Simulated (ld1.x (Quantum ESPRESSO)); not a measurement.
**Scattering properties, PAW potential for fermium**

- Element: fermium (Fm)
- Generator: ld1.x (Quantum ESPRESSO) 7.5
- Type: PAW
- Functional: Wu–Cohen
- Relativity: scalar-relativistic
- Frozen core: [Xe] 4f14 5d10
- Valence charge: 22
- Reference configuration: 5f12 6s2 6p6 6d0 7s2 7p0
- Partial waves: 6s (bound): rcut 1.80, rcutus 2.10 bohr; 7s (bound): rcut 1.80, rcutus 2.10 bohr; 6p (bound): rcut 2.10, rcutus 2.65 bohr; 7p (bound, empty): rcut 2.10, rcutus 2.65 bohr; 6d (bound, empty): rcut 2.40, rcutus 2.70 bohr; 6d channel at 4.3 Ry: rcut 2.40, rcutus 2.70 bohr; 5f (bound): rcut 1.10, rcutus 1.40 bohr; 5f channel at 0.6 Ry: rcut 1.10, rcutus 1.40 bohr
- Local potential: all-electron potential smoothed inside 2.10 bohr (lloc = -1)
- Core correction: Bessel-smoothed model core inside 0.95 bohr
- Augmentation charge: BESSEL, radius 1.05 bohr

The phase is arctan(r·u′/u) with u = r·R(r), unwrapped; energies in Ry, scanned from -6 to 5 Ry. A pole is an energy at which the radial function vanishes at the test radius. The pseudo phase is shifted by a multiple of π to meet the all-electron one at the reference energy, and phase errors are pseudo minus all-electron; the curves can meet again beyond the range given. Levels narrower than the energy grid can be missing from the lists of poles.

For each channel, where are the poles, and over which energies does the pseudopotential scatter like the atom?

```tsv
channel	radius (bohr)	reference energy (Ry)	poles, all-electron	poles, pseudo	unbroken range about the reference energy with phases within 0.05 rad	phase error 1 Ry above the reference energy (rad)
s	2.93	-0.30	-4.39, 2.14	-4.39, 2.15	the whole range	+0.000
p	2.93	-0.06	-1.67, 4.15	-4.35, -1.67, 3.73	-4.2 to 1.0	-0.039
d	2.93	-0.04	1.01	1.00	the whole range	-0.003
f	2.93	-0.37	-0.32, 4.08	-0.32, 4.09	the whole range	+0.000
```

The ghost test of this file was not conclusive. Its overlap operator is not positive definite in a basis up to 400 Ry (lowest eigenvalue p -0.20), so the file is unfit for use: the generalised eigenproblem breaks down once the basis is large enough, and its test numbers describe a broken file.

Phases in the s channel:

| E (Ry) | all-electron | pseudo |
| --- | --- | --- |
| -6.00 | 1.417 | 1.417 |
| -5.74 | 1.412 | 1.412 |
| -5.48 | 1.407 | 1.407 |
| -5.22 | 1.400 | 1.400 |
| -4.96 | 1.389 | 1.389 |
| -4.70 | 1.369 | 1.369 |
| -4.44 | -0.139 | -0.131 |
| -4.18 | -1.724 | -1.724 |
| -3.92 | -1.747 | -1.747 |
| -3.66 | -1.760 | -1.760 |
| -3.40 | -1.772 | -1.772 |
| -3.14 | -1.785 | -1.785 |
| -2.88 | -1.799 | -1.799 |
| -2.62 | -1.815 | -1.815 |
| -2.36 | -1.833 | -1.833 |
| -2.10 | -1.857 | -1.857 |
| -1.84 | -1.886 | -1.886 |
| -1.58 | -1.924 | -1.924 |
| -1.32 | -1.976 | -1.976 |
| -1.06 | -2.053 | -2.053 |
| -0.80 | -2.177 | -2.177 |
| -0.54 | -2.398 | -2.398 |
| -0.28 | -2.831 | -2.831 |
| -0.02 | -3.504 | -3.504 |
| 0.24 | -4.027 | -4.027 |
| 0.50 | -4.298 | -4.298 |
| 0.76 | -4.445 | -4.445 |
| 1.02 | -4.535 | -4.534 |
| 1.28 | -4.596 | -4.595 |
| 1.54 | -4.640 | -4.640 |
| 1.80 | -4.675 | -4.675 |
| 2.06 | -4.704 | -4.704 |
| 2.32 | -4.729 | -4.729 |
| 2.58 | -4.752 | -4.752 |
| 2.84 | -4.774 | -4.773 |
| 3.10 | -4.796 | -4.795 |
| 3.36 | -4.818 | -4.817 |
| 3.62 | -4.843 | -4.840 |
| 3.88 | -4.870 | -4.867 |
| 4.14 | -4.903 | -4.899 |
| 4.40 | -4.944 | -4.938 |
| 4.66 | -5.000 | -4.990 |
| 4.92 | -5.081 | -5.063 |

Cost: the calculation behind this took 2.3 s of wall time on one thread (processor not recorded).
